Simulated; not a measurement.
Ca, charge +1, doublet.

Here is a job for the program.
Input:
```yaml
crystal:
  periodic: [false, false, false]
  atoms:
    - {symbol: Ca, position_ang: [0.00000000, 0.00000000, 0.00000000]}
basis:
  gaussian:
    orbitals: 6-31G__.json
hamiltonian:
  xc: hf
total_charge: 1
magnetization: {spin_polarized: true, initial_magnetization: 1}
```
The basis file holds 6-31G** in the JSON format of the Basis Set Exchange.

Q: What does this run give for the number of basis functions, <S^2>, total energy?

A: 
| Quantity | Result |
|---|---|
| number of basis functions | 35 |
| <S^2> | 0.750 |
| total energy | -676.520811 Ha |
